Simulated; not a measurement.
Gas-phase electronic energies from the program, PBE0-D4/def2-TZVP geometries. CCSD(T)/CBS adds triple-zeta CCSD(T) − MP2 to the extrapolated MP2 energy (def2 sets, frozen cores). This one scheme is used for every species. DFT in def2-TZVPP. B3LYP here is the variant with VWN-RPA as its local correlation; programs differ in this. One conformer a species, not always the lowest.

Reaction (hydrogenolysis of a C–Cl bond): `OC(Cl)O[SiH3]` + H₂ → `OCO[SiH3]` + HCl

CCSD(T)/CBS gives -13.4 kcal/mol.

**Question.** Another level gave -13.7 kcal/mol. Which?
A. B3LYP/def2-TZVPP
B. r2SCAN-D4/def2-TZVPP
C. CAM-B3LYP-D4/def2-TZVPP
D. PBE0-D4/def2-TZVPP

**Answer.** C. CAM-B3LYP-D4 -13.7, PBE0-D4 -12.6, B3LYP -14.8, r2SCAN-D4 -11.0 kcal/mol.

Largest T1 diagnostic among the species: 0.012.

Leaving LDA and LC-ωPBE aside and taking each functional with its dispersion term where it has one, the values, not all of them listed here, spread over 5.1 kcal/mol, from BHLYP-D4 to revPBE-D4. LDA lies +2.1 kcal/mol from PBE without D4. From PBE to PBE0 (25 % exact exchange), in def2-TZVPP and without D4, ΔE moves by −1.8 kcal/mol.

CCSD(T)/CBS has its own doubt, a few kJ/mol and more with outer-core shells, so smaller differences from it don't rank the levels.

Wall times of runs on species here (2 to 10 atoms): revPBE-D4/def2-TZVPP single point (4 runs), 0.1 to 2.5 s each; PBE0-D4/def2-TZVP vibrational analysis (4 runs), 0.15 s to 2.4 min each. They ran on 2 to 4 threads of Arm Neoverse V1 (where recorded). Some hosts were shared, and the program was a development build.
